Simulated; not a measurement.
C2H3AlN, SMILES `[C-]#[N+][Al-][CH3]` (lower singlet) (charge -1, multiplicity 1). This singlet lies 1.08 eV below the relaxed triplet at the level frozen-core SC-NEVPT2@CASSCF(2e,2o)/aug-cc-pVTZ.

Cartesian coordinates (Å):
```xyz
7

C      2.7480    -0.0260     0.9525
N      1.8189    -0.3219     0.3071
Al     0.4123    -0.9561    -0.8941
C     -1.0419     0.1567    -0.0100
H     -1.1280    -0.1050     1.0550
H     -0.7826     1.2249    -0.0504
H     -2.0267     0.0274    -0.4732
```
Charge -1, spin multiplicity 1.

The restricted HF start is unstable towards unrestricted orbitals.

Problem. Give the natural occupations of the active orbitals, the CASSCF energy and the corrected energy for frozen-core SC-NEVPT2@CASSCF(2e,2o)/aug-cc-pVTZ // PBE0-D3(BJ)/def2-TZVPD run with an electronic-structure code.

Solution. 
* **natural occupations**: 1.95, 0.05
* **CASSCF energy**: -373.9510 Ha
* **corrected energy**: -374.5238 Ha
